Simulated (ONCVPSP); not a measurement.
## What one change does to a pseudopotential (francium (Fr), ONCV)

- Element: Fr (Z = 87)
- Generator: ONCVPSP 4.0.1
- Type: optimised norm-conserving Vanderbilt (ONCV)
- Functional: PBE
- Relativity: scalar-relativistic
- Frozen core: [Xe] 4f14 5d10
- Valence charge: 9
- Reference configuration: 6s2 6p6 7s1
- Partial waves: 6s+7s: rc 2.85 bohr, ncon 4, nbas 9, qcut 3.9 1/bohr, 2 projectors; 6p: rc 3.15 bohr, ncon 4, nbas 7, qcut 3.6 1/bohr, 1 projector; d scattering state at 0.18 Ha: rc 2.80 bohr, ncon 4, nbas 7, qcut 3.2 1/bohr, 2 projectors, debl 1 Ha
- Local potential: polynomial inside 2.00 bohr (lpopt 2, dvloc0 -1 Ha)
- Core correction: polynomial model core, fcfact 0.75

Change: s: qcut 5.6.

Cutoffs: the cutoffs (Ha) at which the residual kinetic energy of the hardest occupied pseudo-wave falls to 1 and 0.1 mHa per electron; they do not see the model core or the augmentation charge, which bear on the density cutoff. Errors are all-electron minus pseudo energies relative to the spin-unpolarised reference configuration.

Task: What does the change do?

Result: The potential gets harder (5.2 Ha and 6.5 Ha → 8.3 Ha and 10 Ha); the errors of the 4 common tests hardly move; neither file shows a bound ghost. The waves are optimised to have the least kinetic energy above qcut, so the cutoff follows it (qcut²/2 in Ha).

| quantity | base | changed |
| --- | --- | --- |
| cutoff, loose | 5.2 Ha | 8.3 Ha |
| cutoff, tight | 6.5 Ha | 10 Ha |
| loose cutoff by channel | s 5.2 Ha, p 3.1 Ha | s 8.3 Ha, p 3.1 Ha |
| bound ghosts | none | none |
| GHOST(+) flags under 300 eV | s at 74.4 eV | s at 107.9 eV |
| error for 6s2 6p6 7s0, meV [ΔE 4.04 eV] | -0.5 | -0.3 |
| error for 6s2 6p6 7s0.5, meV [ΔE 1.53 eV] | -0.2 | -0.1 |
| error for 6s2 6p6 7s0 7p1, meV [ΔE 1.61 eV] | +19 | +19 |
| error for 6s2 6p5 7s1, meV [ΔE 16.28 eV] | -15 | -16 |
| s: phases at 2.90 bohr within 0.05 rad from the reference energy up to (Ha; the scan ends near 5) | 2.2 | 3.2 |
| p: phases at 3.19 bohr within 0.05 rad from the reference energy up to (Ha; the scan ends near 5) | 0.2 | 0.2 |
| d: phases at 2.85 bohr within 0.05 rad from the reference energy up to (Ha; the scan ends near 5) | 2.2 | 2.2 |
| rms error of d²Exc/dni dnj with the model core, mHa | 1.55 | 0.77 |

Timing: two timed runs behind this needed 4.7 s of wall time each, on one thread (processor not recorded).
